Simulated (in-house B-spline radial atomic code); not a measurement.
Successive ionisation energies of radium; each step leads to the configuration of the next row (after the last: [Kr] 4d5). Dirac energy differences include first-order Breit, QED and recoil terms. NIST's values go from ground level to ground level; the uncertainty of those that are theory runs from under 0.1 % in few-electron ions to several per cent in heavy many-electron ones. Computed with an all-electron radial atomic-structure program (B-spline basis): Dirac-Hartree-Fock, average of the configuration, finite nuclei.

```tsv
ion	configuration	ionisation energy (eV)	tabulated value (eV)	computed minus tabulated (eV)	highest orbital	largest mean radius (bohr)
Ra37+	[Kr] 4d10 4f5	1586.0	1610	-24.0	4f7/2	0.35625
Ra38+	[Kr] 4d10 4f4	1653.5	1680	-26.5	4f7/2	0.35383
Ra39+	[Kr] 4d10 4f3	?	?	?	?	?
Ra40+	[Kr] 4d10 4f2	?	?	?	?	?
Ra41+	[Kr] 4d10 4f1	1862.4	1880	-17.6	4f7/2	0.34822
Ra42+	[Kr] 4d10	2224.9	2208	16.9	4d5/2	0.34636
Ra43+	[Kr] 4d9	2291.5	2271	20.5	4d5/2	0.34476
Ra44+	[Kr] 4d8	2358.7	2338	20.7	4d5/2	0.34317
Ra45+	[Kr] 4d7	?	?	?	?	?
Ra46+	[Kr] 4d6	2495.1	2477	18.1	4d5/2	0.34004
```

Q: Fill in the row of Ra39+.

A: ionisation energy (eV): 1722.1; tabulated value (eV): 1750; computed minus tabulated (eV): -27.9; highest orbital: 4f7/2; largest mean radius (bohr): 0.35196.

Q: Fill in the row of Ra40+.

A: ionisation energy (eV): 1791.7; tabulated value (eV): 1820; computed minus tabulated (eV): -28.3; highest orbital: 4f7/2; largest mean radius (bohr): 0.35009.

Q: Fill in the row of Ra45+.

A: ionisation energy (eV): 2426.6; tabulated value (eV): 2409; computed minus tabulated (eV): 17.6; highest orbital: 4d5/2; largest mean radius (bohr): 0.3416.

Where a p, d or f electron is removed, the computed value is a mean over both j, so it misses the tabulated one by a part of the spin-orbit splitting; averaging over terms and missing correlation add to the gap, relatively most at low charge.

Cost: 11 timed runs behind this took 0.46 to 1.5 s of wall time each (median 0.73 s), on one thread (processor not recorded).
